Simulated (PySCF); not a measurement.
IRb (SMILES [Rb][I]), singlet, geometry from GFN2-xTB (such geometries of metal compounds can be far from the true shape) (all electrons, no relativity).

Here is a job for PySCF.
```python
from pyscf import gto, scf, dft

mol = gto.Mole()
mol.atom = '''
    Rb   -0.00000000   -0.00000000   -1.91534858
    I     0.00000000    0.00000000    1.33713014
'''
mol.basis = 'sto-3g'
mol.verbose = 4
mol.build()

mf = dft.RKS(mol)
mf.xc = 'camb3lyp'
mf.kernel()
mf.analyze()
```

Q: Give the dipole moment at the level CAMB3LYP/STO-3G in PySCF.

A: 12.03 D
